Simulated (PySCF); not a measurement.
Compounds:

A. 2-methoxyethanol (SMILES COCCO)
B. SMILES COCOC
C. 1,2,3,4-tetrafluorobenzene (F-1,4)

Spectrum 1. ¹H NMR (400 MHz, computed): δ 6.97 (m, 2H). ¹³C{¹H} NMR (computed): δ 155.1 (C, m), 149.0 (C, m), 114.9 (CH, m).

Spectrum 2. ¹H NMR (400 MHz, computed): δ 3.61 (t, J = 5.7 Hz, 2H), 3.36 (s, 3H), 3.12 (t, J = 5.7 Hz, 2H), 1.32 (br s, 1H). ¹³C{¹H} NMR (computed): δ 75.6 (CH2), 63.0 (CH2), 59.6 (CH3).

Spectrum 3. ¹H NMR (400 MHz, computed): δ 4.40 (s, 2H), 3.22 (s, 6H). ¹³C{¹H} NMR (computed): δ 98.1 (CH2), 54.4 (CH3).

- shielding tensors at PBE0/pcSseg-1 (GIAO)
- coordinates at the PBE0-D3(BJ)/def2-SVP level
- J couplings at B3LYP/pcJ-1 (spin–dipole term left out of most H,H and C,H couplings)
- program: PySCF
- in vacuum, equivalent nuclei averaged, non-relativistic Hamiltonian, one conformer

Scale: TMS for ¹H, ¹³C (reference shieldings calculated alike). Multiplet labels drop J under 1 Hz and among equivalent protons, and merge close values. Unscaled 3J(H,H) run several per cent high. One-bond C–F couplings are unscaled and too large by tens of Hz. Shifts are as computed. Against solution values, carbons near 30 ppm lie about +2 ppm off and those near 130 ppm about +5 ppm. Of 1211 compounds with measured shifts, 218 miss one by over three times the rms of a fit or turn the order of signals round; such compounds aren't used in these exercises. Across acyclic CH2–CH2 and CH–CH2 bonds, 3J(H,H) assumes equally populated rotamers. OH and NH positions are gas-phase values without hydrogen bonding to other molecules.

**Question.** Match each spectrum to its structure.

**Answer.** 1–C, 2–A, 3–B.

- Spectrum 1 (C): 3 ¹³C signals; δC 155.1 is an aromatic carbon bearing fluorine; δC 149.0 is an aromatic carbon bearing fluorine.
- Spectrum 2 (A): 3 ¹³C signals; δC 75.6 is an sp3 CH2 bonded to O; δC 63.0 is an sp3 CH2 bonded to O.
- Spectrum 3 (B): 2 ¹³C signals; δC 98.1 is an sp3 carbon bearing two oxygens; δC 54.4 is a methyl carbon bonded to O.

Wall time of the runs with 12 to 13 atoms in the input: PBE0/pcSseg-1 NMR shielding (3 runs), 9 to 24 s each; B3LYP/pcJ-1 indirect spin-spin coupling (3 runs), 20 to 82 s each. They ran on one thread (processor not recorded). The times give a sense of scale, and aren't a controlled comparison.
